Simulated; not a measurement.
Reaction (substitution at a C–N bond): `C=CN([SiH3])C=O` + `O[SiH2][SiH2]O` → `O=CO[SiH2][SiH2]O` + `C=CN[SiH3]`

Isolated molecules relaxed with PBE0-D4/def2-TZVP; ΔE leaves out vibrations. CCSD(T)/CBS adds triple-zeta CCSD(T) − MP2 to the extrapolated MP2 energy (def2 sets, frozen cores). This one scheme is used for every species. Each species was taken in one conformer, which may not be the lowest.

| level | ΔE (kJ/mol) |
| --- | --- |
| CCSD(T)/def2-TZVPP | -5.1 |
| HF/def2-QZVPP | -18.9 |

**Question.** What does CCSD(T)/CBS give? (Estimate.)

**Answer.** The program gave: -3.6 kJ/mol. The listed levels differ from it by -1.5, -15.3 kJ/mol.

Largest T1 diagnostic among the species: 0.015.

In def2-TZVPP, CCSD(T) changes the Hartree–Fock value by +13.4 kJ/mol (the triples alone add +1.3 kJ/mol) and MP2 changes it by +17.8 kJ/mol.

CCSD(T)/CBS has its own doubt, a few kJ/mol and more with outer-core shells, so smaller differences from it don't rank the levels.

Wall-clock times of runs on species here: PBE0-D4/def2-TZVP vibrational analysis (2 runs), 86 s to 3 min each. They ran on 2 threads of AMD EPYC 7R13 (where recorded), plus one NVIDIA H100 GPU for one of the runs. Some shared hosts and GPUs; development build.
